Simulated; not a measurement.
A geometry optimisation was started from the structure below. [Cl4HSi2]+ (intended: bonds 4 Cl–Si, 1 H–Si, 1 Si–Si), flat 2D drawing taken as the geometry.

```xyz
7

Cl    -2.2647     1.7202     0.0000
Si    -1.2281    -0.0752     0.0000
Si     0.8451    -0.0752     0.0000
Cl     2.9183    -0.0752     0.0000
Cl     0.8451    -2.1484     0.0000
Cl     0.8451     1.9980     0.0000
H     -1.9607    -1.3441     0.0000
```
Charge +1, spin multiplicity 1.

Level of theory: B3LYP (VWN5)/def2-TZVP, restricted.

After 9 energy evaluations the energy has fallen by 28.6 kcal/mol and the intended bonds are there. The end point (Cs): saddle of order 2, 133i, 54i cm⁻¹. The lowest imaginary mode moves mainly H7, Si2, Cl5, Cl6, Cl4. The symmetry of the start probably held the run here.
Followed downhill from there, the structure relaxes by a further 50.5 kcal/mol and now the bonds are those of the previous point (now against before: Si–Si 2.39 against 2.50 Å; Cl–Si 1.98/2.01/2.02 against 1.99/2.03/2.07/2.10 Å; sorted bond angles differing by up to 53°). The end point (Cs): very flat minimum (lowest mode 6 cm⁻¹; its symmetry is not resolved).

Final geometry:
Bonds (Å): Cl1–Si2 1.981, Si2–Si3 2.390, Si2–H7 1.478, Si3–Cl4 2.019, Si3–Cl5 2.019, Si3–Cl6 2.007; angles (°): Cl1–Si2–Si3 123.3, Cl1–Si2–H7 112.3, Si3–Si2–H7 124.4, Si2–Si3–Cl4 102.3, Si2–Si3–Cl5 102.2, Si2–Si3–Cl6 108.6, Cl4–Si3–Cl5 113.6, Cl4–Si3–Cl6 114.2, Cl5–Si3–Cl6 114.2.

Bonds are judged by distance (1.2 times the sum of covalent radii, 1.32 for bridging hydrogen, 1.5 where pieces are held stiffly; atoms across a flat four-ring of two O, N, S or halogen bridges, and doubly bridged s-block atoms, are not joined).
